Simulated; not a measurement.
Final energies of [ClGe]+ in kcal/mol relative to the state "singlet", each level at its own relaxed geometry (unnamed code in def2-TZVP; correlated levels with the program's default frozen cores; open shells unrestricted; singlets unrestricted at r2SCANh, unrestricted at CAM-B3LYP, restricted at MP2, restricted at CCSD(T)). These are local relaxations, not a global search.

The multiplicity alone is fixed; the levels may sit in different spatial states of the open shells.

CCSD(T) started from a stationary point reached with r2SCANh/def2-TZVP; MP2 started from a stationary point reached with r2SCANh/def2-TZVP, and so inherits that basin.

The structure taken as zero, at frozen-core CCSD(T)/def2-TZVP:

```xyz
2

Cl     0.0543    -0.0256    -1.0297
Ge    -0.0543     0.0256     1.0297
```
Charge +1, spin multiplicity 1.

| state | ends at CCSD(T) as | r2SCANh | CAM-B3LYP | MP2 | CCSD(T) |
|---|---|---|---|---|---|
| singlet | bonds of the start (C∞v) | 0.0 | 0.0 | 0.0 | 0.0 |
| triplet | bonds of the start (C∞v) | 90.0 | 94.2 | 91.9 | ? |

**Question.** Estimate the withheld CCSD(T) energies.

**Answer.** 
- triplet, CCSD(T): 91.6
